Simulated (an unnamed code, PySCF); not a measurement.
Here is a job for the unnamed code.
Unnamed-code input:
```yaml
crystal:
  periodic: [false, false, false]
  atoms:
    - {symbol: C, position_ang: [1.92631878, -0.48411657, 1.03564447]}
    - {symbol: N, position_ang: [1.17086870, 0.07457736, 0.02846124]}
    - {symbol: C, position_ang: [1.92425722, 0.47640411, -1.13500755]}
    - {symbol: Si, position_ang: [-0.57674326, -0.01590849, 0.03324098]}
    - {symbol: C, position_ang: [-1.25023025, 1.21667292, -1.25287619]}
    - {symbol: C, position_ang: [-1.18699135, 0.45972245, 1.77556361]}
    - {symbol: C, position_ang: [-1.20530468, -1.77564069, -0.38638697]}
    - {symbol: H, position_ang: [1.42994979, -0.74998834, 1.94465197]}
    - {symbol: H, position_ang: [2.98434970, -0.30986676, 1.03469107]}
    - {symbol: H, position_ang: [2.74785501, 1.13078635, -0.83889499]}
    - {symbol: H, position_ang: [1.28356568, 1.01093796, -1.82903841]}
    - {symbol: H, position_ang: [2.34955454, -0.39190095, -1.64777946]}
    - {symbol: H, position_ang: [-0.81839965, 2.20588746, -1.13813004]}
    - {symbol: H, position_ang: [-1.06890150, 0.88594442, -2.27056169]}
    - {symbol: H, position_ang: [-2.32434054, 1.31677074, -1.13671408]}
    - {symbol: H, position_ang: [-0.98602168, -0.32744921, 2.49470831]}
    - {symbol: H, position_ang: [-2.25907382, 0.62891610, 1.77492258]}
    - {symbol: H, position_ang: [-0.70984657, 1.36534871, 2.13704827]}
    - {symbol: H, position_ang: [-0.94886356, -2.06252457, -1.40261585]}
    - {symbol: H, position_ang: [-0.76557752, -2.51225466, 0.27989225]}
    - {symbol: H, position_ang: [-2.28422345, -1.84818295, -0.28840649]}
basis:
  gaussian:
    orbitals: STO-3G
magnetization: {spin_polarized: true, initial_magnetization: 1}
correlation: {method: ccsd_t, electrons: outside_noble_gas}
accuracy: high
```

Convert this to an input for PySCF.

One answer among several that fit: 
```python
from pyscf import gto, scf, cc

mol = gto.Mole()
mol.atom = '''
    C     1.926319   -0.484117    1.035644
    N     1.170869    0.074577    0.028461
    C     1.924257    0.476404   -1.135008
    Si   -0.576743   -0.015908    0.033241
    C    -1.250230    1.216673   -1.252876
    C    -1.186991    0.459722    1.775564
    C    -1.205305   -1.775641   -0.386387
    H     1.429950   -0.749988    1.944652
    H     2.984350   -0.309867    1.034691
    H     2.747855    1.130786   -0.838895
    H     1.283566    1.010938   -1.829038
    H     2.349555   -0.391901   -1.647779
    H    -0.818400    2.205887   -1.138130
    H    -1.068901    0.885944   -2.270562
    H    -2.324341    1.316771   -1.136714
    H    -0.986022   -0.327449    2.494708
    H    -2.259074    0.628916    1.774923
    H    -0.709847    1.365349    2.137048
    H    -0.948864   -2.062525   -1.402616
    H    -0.765578   -2.512255    0.279892
    H    -2.284223   -1.848183   -0.288406
'''
mol.basis = 'sto-3g'
mol.charge = 0
mol.spin = 1
mol.verbose = 3
mol.build()

mf = scf.UHF(mol)
mf.kernel()

mycc = cc.CCSD(mf, frozen=11)
mycc.kernel()
et = mycc.ccsd_t()
print('E(CCSD(T)) = %.10f' % (mycc.e_tot + et))
```

Both were run: the unnamed code gave -534.992668 Eh and PySCF -534.992668 Eh, 0.000 mEh apart.
